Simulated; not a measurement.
C4H3F3 can be A, `FC1=CCC1(F)F`, or B, `FC1=CC(F)(F)C1`.

Program: an electronic-structure code. Geometries: PBE0-D4/def2-TZVP. ΔE: electronic, gas phase. CCSD(T)/CBS adds triple-zeta CCSD(T) − MP2 to the extrapolated MP2 energy (def2 sets, frozen cores). DFT in def2-TZVPP.

A:

Z-matrix (Å, degrees):
```
C
C 1 1.546
C 1 1.521 2 85.8
H 1 1.091 2 113.4 3 116.4
H 1 1.091 2 113.4 3 -116.4
F 2 1.350 1 115.5 3 117.3
F 2 1.350 1 115.5 3 -117.4
C 2 1.499 1 85.9 3 -0.0
H 3 1.080 1 132.3 2 -180.0
F 8 1.313 2 130.2 1 -180.0
```

B:

Z-matrix (Å, degrees):
```
C
F 1 1.354
F 1 1.354 2 106.1
C 1 1.499 2 115.9 3 130.2
C 1 1.550 2 114.5 3 -127.4
C 4 1.330 1 89.6 2 117.4
H 4 1.079 1 133.6 2 -62.6
H 5 1.091 1 114.4 2 126.2
H 5 1.091 1 114.4 2 -3.4
F 6 1.311 4 133.1 1 180.0
```

(1) Which isomer does CCSD(T)/CBS put lower? Give the gap. (Best estimate.)

(2) Give E(B) − E(A) in kJ/mol with r2SCAN-D4, CCSD/def2-TZVPP, CCSD(T)/def2-TZVPP, HF/def2-TZVPP, LDA (SPW92), PBE-D4, CCSD(T)/def2-SVP. (Estimate.)

(3) Does the order hold for the free energy at 298.15 K (harmonic terms from PBE0-D4)? (Best estimate.)

Largest T1 diagnostic: 0.012.

Answers

(1) Computed: B, by 13.2 kJ/mol.

(2) The calculation gave: r2SCAN-D4 -15.1, CCSD/def2-TZVPP -12.9, CCSD(T)/def2-TZVPP -12.5, HF/def2-TZVPP -15.3, LDA (SPW92) -15.9, PBE-D4 -13.5, CCSD(T)/def2-SVP -12.8. None reverses the order clearly.

(3) The calculation gave: Yes: G(B) − G(A) = -13.5 kJ/mol.

Leaving LDA and LC-ωPBE aside and taking each functional with its dispersion term where it has one, the values, not all of them listed here, spread over 3.5 kJ/mol, from r2SCAN0-D4 to BLYP-D4.

Wall-clock times of runs on species here (10 atoms): BLYP-D4/def2-TZVPP single point (2 runs), 1.8 to 2.8 s each; r2SCAN0-D4/def2-TZVPP single point (2 runs), 3.9 to 5.5 s each; CCSD(T)/def2-SVP single point (2 runs), 7.5 to 12 s each; CCSD(T)/def2-TZVPP single point (2 runs), 2.8 to 5.6 min each. They ran on 4 threads of Arm Neoverse V1 (where recorded). Some hosts were shared with other jobs. The program was a development build.
